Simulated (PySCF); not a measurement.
A calculated (r2SCAN, PySCF 2.14, ANO-RCC-VTZP, the spin-free X2C one-electron Hamiltonian (Gaussian nucleus)) atom or ion has these occupied shells.

```
shell  electrons  orbital energy (eV)  rms radius, mean of both spins (bohr)
   1s          2            -103805.8                                 0.0163
   2s          2             -19115.5                                 0.0661
   2p          6             -16221.1                                 0.0617
   3s          2              -4765.5                                  0.169
   3p          6              -3944.6                                  0.173
   3d         10              -3132.1                                  0.158
   4s          2              -1186.5                                  0.366
   4p          6              -914.96                                  0.391
   4d         10              -609.55                                  0.412
   4f         14              -286.59                                  0.420
   5s          2              -257.41                                  0.778
   5p          6              -175.94                                  0.874
   5d         10              -82.603                                   1.07
   6s          2              -47.772                                   1.78
   6p          6              -29.165                                   2.18
```

(1) Name the element and its charge.

Answers

(1) Ra²⁺ (radium, charge +2), in [Rn], closed-shell 1S.
